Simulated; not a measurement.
Trial structure: Neopentasilane (intended: SMILES [SiH3][Si]([SiH3])([SiH3])[SiH3]), bond Si3-H11 stretched by 0.9 A.

```xyz
17

Si    -0.4233    -0.9000    -2.1025
Si    -0.0399    -0.0202     0.0353
Si    -0.0637     2.3214    -0.0558
Si    -1.7141    -0.7460     1.4999
Si     2.0534    -0.7561     0.7899
H     -1.7139    -0.4869    -2.6580
H     -0.4192    -2.3643    -2.1144
H      0.5896    -0.4752    -3.0713
H      0.1864     2.9312     1.2524
H     -1.3497     2.8469    -0.5178
H      1.5764     3.1919    -1.5195
H     -3.0470    -0.3017     1.0855
H     -1.7818    -2.2044     1.6052
H     -1.5176    -0.2437     2.8618
H      2.1402    -2.2157     0.8731
H      3.1440    -0.3276    -0.0884
H      2.3805    -0.2497     2.1250
```
Charge 0, spin multiplicity 1.

Method: B3LYP (VWN5)/def2-TZVP, restricted as run.

After 6 energy evaluations the energy has fallen by 55.1 kcal/mol and the intended bonds are there. Against the start: Newly counted as bonds: Si3–H11 (2.36 → 1.48 Å). The end point (Td): minimum.

Final geometry:
```xyz
17

Si    -0.4127    -0.8995    -2.1370
Si    -0.0007     0.0020     0.0006
Si     0.0188     2.3547    -0.1302
Si    -1.6941    -0.6963     1.4830
Si     2.0876    -0.7574     0.7847
H     -1.7322    -0.4476    -2.6448
H     -0.4126    -2.3829    -2.0822
H      0.6344    -0.4638    -3.0947
H      0.2846     2.9469     1.2047
H     -1.2900     2.8585    -0.6164
H      1.0761     2.8118    -1.0664
H     -3.0207    -0.2205     1.0174
H     -1.7286    -2.1780     1.5665
H     -1.4503    -0.1542     2.8431
H      2.1046    -2.2397     0.8611
H      3.1744    -0.3206    -0.1270
H      2.3617    -0.2133     2.1382
```

Bonds are judged by distance (1.2 times the sum of covalent radii, 1.32 for bridging hydrogen, 1.5 where pieces are held stiffly; atoms across a flat four-ring of two O, N, S or halogen bridges, and doubly bridged s-block atoms, are not joined).
